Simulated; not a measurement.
Input (B2PLYP/def2-TZVPD):

Input:
```yaml
crystal:
  periodic: [false, false, false]
  atoms:
    - {symbol: Ga, position_ang: [0.80512851, -0.01448369, -0.09027700]}
    - {symbol: Cl, position_ang: [-0.85253169, 1.35517224, -1.18932167]}
    - {symbol: Cl, position_ang: [-0.61564382, -1.32876081, 1.35394444]}
basis:
  gaussian:
    orbitals: def2-TZVPD
hamiltonian:
  xc: {name: B2PLYP}
total_charge: -1
magnetization: {spin_polarized: false}
correlation: {electrons: outside_noble_gas}
```

Output:

```
Functional definition: B2PLYP
integrals: 0.15 GiB planned
887 factors; integrals over basis functions are off by at most 1.6e-3 eV
mean field: 0.65 GiB planned
mean field evaluation 1: about -77406.5192 eV, gradient 1.4e1 eV
mean field evaluation 2: about -77406.5670 eV, gradient 1.4e1 eV
mean field evaluation 4: about -77406.9209 eV, gradient 1.2e0 eV
mean field evaluation 8: about -77406.9255 eV, gradient 2.0e-2 eV
mean field evaluation 16: about -77406.9256 eV, gradient 3.4e-6 eV
mean field -77406.92555178 eV, -2844.6520457295 hartree, gradient 4.5e-6 eV, S^2 0.000000; 0 other end points of the search recorded, 0 dependent functions left out
24 core orbitals not correlated
reference -77406.92568687 eV, -2844.6520506936 hartree; 9, 9 occupied and 113, 113 virtual orbitals, 887 factors
second order -15.02957133 eV of doubles, -0.00000000 eV of singles
Total energy: -77410.98367112 eV, -2844.8011788645 hartree
```
